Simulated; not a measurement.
Reactions of CH$_{6}$BFSi (`FBC[SiH3]`).

Program: an electronic-structure code. Geometries: PBE0-D4/def2-TZVP. ΔE: electronic, gas phase. CBS: MP2 limit from def2 TZ/QZ plus the TZ coupled-cluster correction, frozen cores. This one scheme is used for every species. Functionals use def2-TZVPP. For As outer-core shells are correlated without core-valence functions, which leaves a few kJ/mol of doubt a bond. Scalar relativity is left out up to krypton. Each species was taken in one conformer, which may not be the lowest.

```
                                                                 reaction  CCSD(T)/CBS(def2) (kcal/mol)
                          `FBC[SiH3]` + `CB(C)N` → `CB(C)N[SiH3]` + `CBF`                          -7.6
                                                `FBC[SiH3]` → `B[SiH2]CF`                          73.8
`FBC[SiH3]` + `[CH3][Al]([F])[CH2]O` → `[CH3][Al]([SiH3])[CH2]O` + `FBCF`                          72.8
                      `FBC[SiH3]` + dimethylamine → `CN(C)BF` + `C[SiH3]`                             ?
           `FBC[SiH3]` + `[F][Zn][CH2]S` → `FB(F)C[SiH3]` + `S[CH2][ZnH]`                             ?
                                              `FBC[SiH3]` → `BC(F)[SiH3]`                          64.0
                            `FBC[SiH3]` + arsine → `[SiH3]CB[AsH2]` + H–F                          27.9
                        `FBC[SiH3]` + `C#CCC#N` → `N#CBF` + `C#CCC[SiH3]`                           0.9
                              `FBC[SiH3]` + `OBF` → `BC[SiH3]` + `OB(F)F`                             ?
                                      `FBC[SiH3]` + H₂ → `BC[SiH3]` + H–F                          29.9
```

**Question.** Fill in the missing values. (Estimate.)

**Answer.** The program gave: `FBC[SiH3]` + dimethylamine → `CN(C)BF` + `C[SiH3]`: -30.5 kcal/mol; `FBC[SiH3]` + `[F][Zn][CH2]S` → `FB(F)C[SiH3]` + `S[CH2][ZnH]`: -16.2 kcal/mol; `FBC[SiH3]` + `OBF` → `BC[SiH3]` + `OB(F)F`: +3.0 kcal/mol.

Largest T1 diagnostic: 0.016, for `[F][Zn][CH2]S`.

Wall-clock times of runs on species here (2 to 15 atoms): PBE0-D4/def2-TZVPP single point (25 runs), 0.05 to 4.1 s each; PBE0-D4/def2-TZVP relaxation (25 runs), 0.15 s to 2.2 min each; CCSD(T)/def2-TZVPP single point (23 runs), 0.1 s to 13 min each; PBE0-D4/def2-TZVP vibrational analysis (21 runs), 0.15 s to 4.8 min each. They ran on 2 to 4 threads of various AMD EPYC, Arm Neoverse and Intel Xeon processors (where recorded). Some hosts were shared, and the program was a development build.
